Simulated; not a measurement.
cis-Ni(OH)2(en)2 (C4H18N4NiO2), relaxed as a triplet with UKS PBE-D4/def2-SVP, starting from the GFN2-xTB geometry. Force threshold 0.03 eV/Å.

Another isomer (triplet) lies 0.10 eV lower at PBE0-D4/def2-TZVP; other spin states weren't run for this one.

Start:

| atom | x (Å) | y (Å) | z (Å) |
| --- | --- | --- | --- |
| C1 | 0.4559 | 1.0641 | -2.5487 |
| C2 | 1.5135 | -0.0388 | -2.4648 |
| C3 | -2.1639 | -0.4461 | 1.8701 |
| C4 | -1.3705 | -1.7444 | 1.7059 |
| N5 | -0.6123 | 0.7804 | -1.5979 |
| N6 | 1.9869 | -0.0957 | -1.0918 |
| N7 | -1.2242 | 0.6602 | 1.7960 |
| N8 | -0.6427 | -1.7078 | 0.4432 |
| Ni9 | 0.4157 | 0.3108 | 0.3824 |
| O10 | 1.1001 | 2.2225 | 0.3443 |
| O11 | 1.4605 | -0.3180 | 2.0066 |
| H12 | 1.3052 | 2.5204 | 1.2337 |
| H13 | 2.2936 | 0.1550 | 2.0704 |
| H14 | -1.2629 | 0.0964 | -1.9703 |
| H15 | -1.1150 | 1.6307 | -1.3724 |
| H16 | 0.0940 | 1.1625 | -3.5841 |
| H17 | 0.9200 | 2.0015 | -2.2369 |
| H18 | 1.0667 | -1.0039 | -2.7270 |
| H19 | 2.3204 | 0.1742 | -3.1849 |
| H20 | 2.4151 | 0.7980 | -0.8391 |
| H21 | 2.6539 | -0.8448 | -0.9410 |
| H22 | -0.5432 | 0.5835 | 2.5552 |
| H23 | -1.6828 | 1.5637 | 1.8429 |
| H24 | -2.7145 | -0.4737 | 2.8246 |
| H25 | -2.8921 | -0.3491 | 1.0576 |
| H26 | -0.6258 | -1.7886 | 2.5026 |
| H27 | -2.0446 | -2.6114 | 1.7877 |
| H28 | -1.2467 | -1.9503 | -0.3355 |
| H29 | 0.1395 | -2.3511 | 0.4713 |

| step | energy (eV) | largest force component (eV/Å) | SCF passes |
| --- | --- | --- | --- |
| 1 | -55501.1512 | 1.008 | 26 |
| 2 | -55501.5182 | 0.337 | 26 |
| 3 | -55501.6250 | 0.636 | 26 |
| 4 | -55501.6665 | 0.391 | 26 |
| 5 | -55501.6973 | 0.085 | 27 |
| 6 | -55501.7011 | 0.026 | 25 |

Force components are those of the run's own axes.

End:

```xyz
29

C     0.459    1.088   -2.501
C     1.526   -0.009   -2.421
C    -2.114   -0.428    1.881
C    -1.320   -1.727    1.709
N    -0.654    0.792   -1.579
N     1.956   -0.133   -1.037
N    -1.200    0.694    1.732
N    -0.615   -1.731    0.413
Ni    0.304    0.225    0.279
O     1.217    2.026    0.142
O     1.164   -0.260    2.045
H     1.507    2.260    1.043
H     1.953    0.308    2.135
H    -1.345    0.160   -2.008
H    -1.145    1.659   -1.332
H     0.134    1.229   -3.557
H     0.911    2.031   -2.132
H     1.101   -0.980   -2.776
H     2.344    0.253   -3.137
H     2.176    0.823   -0.612
H     2.693   -0.828   -0.882
H    -0.317    0.555    2.320
H    -1.633    1.614    1.857
H    -2.634   -0.472    2.871
H    -2.919   -0.368    1.109
H    -0.526   -1.747    2.483
H    -1.989   -2.606    1.852
H    -1.224   -2.059   -0.349
H     0.191   -2.366    0.454
```

By distances, no bond broke or formed. The bond that changes most is N8–Ni9, from 2.28 to 2.17 Å (atoms count from 1). A close non-bonded pair moves further: O10–H20, from 2.27 to 1.71 Å.

No frequencies were taken in this run, so the end may be a saddle point.

Run time 19 s (2 threads of AMD EPYC 7R13 on a shared host and a share (18 GiB) of an NVIDIA H100 80GB HBM3), peak host memory 0.96 GiB.
